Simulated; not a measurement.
`COB(S)O[SiH3]` + `CO[SiH](N)O` → `CO[SiH](N)O[SiH3]` + `COB(O)S`  (ligand exchange at the Si–O bond)

Isolated molecules relaxed with PBE0-D4/def2-TZVP; ΔE leaves out vibrations. CBS: MP2 limit from def2 TZ/QZ plus the TZ coupled-cluster correction, frozen cores. This one scheme is used for every species. DFT in def2-TZVPP. B3LYP here is the variant with VWN-RPA as its local correlation; programs differ in this. Each species was taken in one conformer, which may not be the lowest.

```csv
level,ΔE (eV)
PBE-D4,-0.20
B3LYP-D4,-0.21
ωB97X-V,-0.21
ωB97M-V,-0.21
r2SCAN,-0.20
MP2/def2-TZVPP,-0.21
HF/CBS(def2),-0.22
CCSD/CBS(def2),-0.21
```

Q: What does CCSD(T)/CBS give? (Estimate.)

A: the program gave: -0.21 eV. The listed levels differ from it by 0.01, 0.00, 0.00, 0.00, 0.01, 0.00, -0.01, 0.00 eV.

Largest T1 diagnostic among the species: 0.012.

CCSD(T)/CBS has its own doubt, a few kJ/mol and more with outer-core shells, so smaller differences from it don't rank the levels.

Wall time of a run on species here: PBE0-D4/def2-TZVP vibrational analysis, 2.9 min. It ran on 4 threads of Arm Neoverse V1. Shared host; development build.
